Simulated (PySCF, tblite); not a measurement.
Isomers of C4H8Si. Calculated harmonic vibrations of the isolated species, GFN2-xTB (tblite), most abundant isotopes, no scaling. This tight-binding method is rough: wavenumbers can miss measured ones by several per cent, in bad cases by 10 to 20. Modes of hydrogen on silicon can be 10 to 20 % off. One conformer each.

Electronic energies: PBE0-D3(BJ)/def2-SVP at its own geometries (PySCF, gas phase).

```tsv
SMILES	electronic energy, lowest = 0 (kcal/mol)
C=C[SiH]1CC1	9.7
C#C[SiH2]CC	10.4
[SiH3]CC1=CC1	29.0
CC#C[SiH2]C	0.0
C=C[C@H]1C[SiH2]1	11.5
```

**Question.** How do GFN2-xTB zero-point energies change the relative energies?

**Answer.** 
| SMILES | ZPE (kcal/mol) | of it from modes above 1550 cm⁻¹ | electronic (kcal/mol) | with ZPE, lowest = 0 (kcal/mol) | lowest mode (cm⁻¹) | rings |
| --- | --- | --- | --- | --- | --- | --- |
| CC#C[SiH2]C | 61.9 | 35.5 | 0.0 | 0.0 | 11i | 0 |
| C=C[SiH]1CC1 | 64.4 | 36.4 | 9.7 | 12.2 | 58 | 1 |
| C#C[SiH2]CC | 62.4 | 35.7 | 10.4 | 10.9 | 56 | 0 |
| C=C[C@H]1C[SiH2]1 | 63.3 | 35.5 | 11.5 | 12.9 | 99 | 1 |
| [SiH3]CC1=CC1 | 61.0 | 34.1 | 29.0 | 28.2 | 59 | 1 |

The zero-point energies span 3.4 kcal/mol, from `[SiH3]CC1=CC1` to `C=C[SiH]1CC1`. Slightly imaginary modes are left out of the zero-point energy: `CC#C[SiH2]C` 10.7i cm⁻¹. The lowest isomer stays, but the order above it changes.

**Question.** And how do the electronic energies of GFN2-xTB itself compare?

**Answer.** `CC#C[SiH2]C` 0.0; `C=C[SiH]1CC1` 24.4; `C#C[SiH2]CC` 9.7; `C=C[C@H]1C[SiH2]1` 11.9; `[SiH3]CC1=CC1` 18.1 kcal/mol, lowest = 0. Against the energies above, taken from the same isomer `CC#C[SiH2]C`, the largest difference is 14.7 kcal/mol. The two levels were optimised apart and needn't hold the same conformer.

**Question.** What do entropy and thermal enthalpy add at 298.15 K and 1 bar (rigid rotor, harmonic oscillator, one conformer each)?

**Answer.** 
| SMILES | point group | symmetry number | S (cal/(mol K)) | H − H(0) (kcal/mol) | ZPE + H − H(0) − TS (kcal/mol) |
| --- | --- | --- | --- | --- | --- |
| C=C[SiH]1CC1 | Cs | 1 | 80.9 | 4.88 | 45.1 |
| C#C[SiH2]CC | C1 | 1 | 84.8 | 5.42 | 42.6 |
| C=C[C@H]1C[SiH2]1 | C1 | 1 | 78.1 | 4.67 | 44.7 |
| [SiH3]CC1=CC1 | C1 | 1 | 82.5 | 5.06 | 41.5 |

Not tabulated: `CC#C[SiH2]C` (lowest mode only 11i cm⁻¹).

Wall times with 13 atoms in the input: PBE0-D3(BJ)/def2-SVP geometry optimisation in PySCF (5 runs), 29 to 70 s each. They ran on one thread of various Arm Neoverse processors. The hosts were shared with other jobs.
